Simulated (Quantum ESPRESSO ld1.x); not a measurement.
The numbers below are computed, except where a source is named.
Q: Species: Am93+. Configuration: [He]. Code: ld1.x of Quantum ESPRESSO 7.5. Model: scalar-relativistic Kohn-Sham, LDA (Slater exchange, VWN5 correlation), spin-polarised, spherical densities, point nucleus. Some entries of the table are withheld. Estimate them.

orbital  occ.  eigenvalue (eV)  <r^2> (bohr^2)
1s          2              (1)       0.0002359
2s          0         -35810.4        0.003265
2p          0         -31715.7             (2)

A: 
(1) 1s eigenvalue (eV): -139847
(2) 2p <r^2> (bohr^2): 0.002872

Time and hardware: the run behind this took 0.84 s of wall time on one thread (processor not recorded).
